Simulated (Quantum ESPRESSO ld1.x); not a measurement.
Results of a calculation; reference values are marked as such.
Ionisation ladder of mendelevium, from Md LXVII to Md LXXXVIII. Each ion is in the ground configuration listed by NIST, and IE = E(next ion) - E(this ion). Level of theory: Dirac Kohn-Sham, relativistic LDA (MacDonald-Vosko exchange, VWN5 correlation), spin-unpolarised, spherical densities, point nucleus; open shells fill j = l - 1/2 first (ld1.x of Quantum ESPRESSO 7.5).

| species | configuration | E (hartree) | IE, Delta-SCF (eV) | IE, NIST (eV) | kind | error (eV) |
|---|---|---|---|---|---|---|
| Md LXVII | [Ar] 3d10 4s2 4p5 | -31931.57 | 4802.6 | 4800 | theory | +2.6 |
| Md LXVIII | [Ar] 3d10 4s2 4p4 | -31755.08 | 4887.5 | 4890 | theory | -2.5 |
| Md LXIX | [Ar] 3d10 4s2 4p3 | -31575.46 | 4972.6 | 4970 | theory | +2.6 |
| Md LXX | [Ar] 3d10 4s2 4p2 | -31392.72 | 5594.0 | 5580 | theory | +14.0 |
| Md LXXI | [Ar] 3d10 4s2 4p1 | -31187.15 | 5689.0 | 5680 | theory | +9.0 |
| Md LXXII | [Ar] 3d10 4s2 | -30978.08 | 5955.8 | 5930 | theory | +25.8 |
| Md LXXIII | [Ar] 3d10 4s1 | -30759.21 | 6046.3 | 6030 | theory | +16.3 |
| Md LXXIV | [Ar] 3d10 | -30537.01 | 9425.4 | 9430 | theory | -4.6 |
| Md LXXV | [Ar] 3d9 | -30190.63 | 9618.1 | 9620 | theory | -1.9 |
| Md LXXVI | [Ar] 3d8 | -29837.18 | 9812.3 | 9810 | theory | +2.3 |
| Md LXXVII | [Ar] 3d7 | -29476.58 | 10007.9 | 10020 | theory | -12.1 |
| Md LXXVIII | [Ar] 3d6 | -29108.80 | 10204.9 | 10220 | theory | -15.1 |
| Md LXXIX | [Ar] 3d5 | -28733.77 | 10403.4 | 10410 | theory | -6.6 |
| Md LXXX | [Ar] 3d4 | -28351.46 | 10928.9 | 10930 | theory | -1.1 |
| Md LXXXI | [Ar] 3d3 | -27949.82 | 11138.9 | 11130 | theory | +8.9 |
| Md LXXXII | [Ar] 3d2 | -27540.48 | 11350.3 | 11350 | theory | +0.3 |
| Md LXXXIII | [Ar] 3d1 | -27123.36 | 11563.0 | 11560 | theory | +3.0 |
| Md LXXXIV | [Ar] | -26698.43 | 12130.7 | 12130 | theory | +0.7 |
| Md LXXXV | [Ne] 3s2 3p5 | -26252.63 | 12311.8 | 12310 | theory | +1.8 |
| Md LXXXVI | [Ne] 3s2 3p4 | -25800.18 | 12493.2 | 12500 | theory | -6.8 |
| Md LXXXVII | [Ne] 3s2 3p3 | -25341.07 | 12674.7 | 12680 | theory | -5.3 |
| Md LXXXVIII | [Ne] 3s2 3p2 | -24875.28 | 14582.5 | 14560 | theory | +22.5 |

Reference values: NIST Atomic Spectra Database (exp. = measured, semi-emp. = semi-empirical, theory = theoretical value adopted there). The ionisation energy per charge of the ion left behind rises most, in proportion, at Md LXXIV ([Ar] 3d10), from 82.826 to 127.37 eV. Spin polarisation and multiplet splitting are left out, so open shells lie too high by an amount that depends on their filling.

Beside tabulated values, note that spin-unpolarised runs miss the spin-polarisation part of the exchange energy of open shells.

Time and hardware: 23 timed runs behind this needed 0.59 to 0.73 s of wall time each (median 0.64 s), on one thread of Intel Xeon at 2.6 GHz. The hosts were shared, so the times are rough.
